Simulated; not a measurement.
All-electron atom: Eu3+ in [Xe] 4f6. Method: scalar-relativistic Kohn-Sham, PBE, spin-unpolarised, spherical densities, finite nucleus; Fermi nuclear charge, rms radius 5.1115 fm; computed with a radial shooting solver on a logarithmic mesh with Libxc functionals.

Normalised radial functions P(r) = r R(r), r in bohr:

| r | 4s | 5s | 5p |
|---|---|---|---|
| 0.002783 | 0.2221 | 0.0924 | 0.0054 |
| 0.004219 | 0.2891 | 0.1203 | 0.0109 |
| 0.006396 | 0.3533 | 0.1470 | 0.0218 |
| 0.009695 | 0.3873 | 0.1610 | 0.0425 |
| 0.0147 | 0.3410 | 0.1416 | 0.0786 |
| 0.02228 | 0.1526 | 0.0629 | 0.1337 |
| 0.03377 | -0.1961 | -0.0824 | 0.1967 |
| 0.05119 | -0.5552 | -0.2311 | 0.2207 |
| 0.0776 | -0.5306 | -0.2168 | 0.1202 |
| 0.1176 | 0.1721 | 0.0809 | -0.1347 |
| 0.1783 | 0.9029 | 0.3706 | -0.3213 |
| 0.2703 | 0.2994 | 0.0658 | -0.0611 |
| 0.4098 | -1.2185 | -0.5198 | 0.4320 |
| 0.6212 | -1.4437 | -0.1708 | 0.2575 |
| 0.9416 | -0.5425 | 0.7971 | -0.5633 |
| 1.427 | -0.0663 | 0.9502 | -0.9324 |
| 2.164 | -0.0019 | 0.3979 | -0.5523 |
| 3.28 | 0.0000 | 0.0590 | -0.1340 |
| 4.972 | 0.0000 | 0.0021 | -0.0099 |

4s: eigenvalue -378.91 eV, 3 radial nodes at r = 0.0273, 0.109, 0.294 bohr, <r> = 0.565 bohr, 90 % of the charge inside 0.812 bohr. 5s: eigenvalue -72.872 eV, 4 radial nodes at r = 0.0272, 0.108, 0.282, 0.668 bohr, <r> = 1.35 bohr, 90 % of the charge inside 1.94 bohr. 5p: eigenvalue -50.932 eV, 3 radial nodes at r = 0.0964, 0.284, 0.716 bohr, <r> = 1.55 bohr, 90 % of the charge inside 2.26 bohr.

Time and hardware: the calculation behind this needed 0.17 s (wall time) on one thread (processor not recorded).
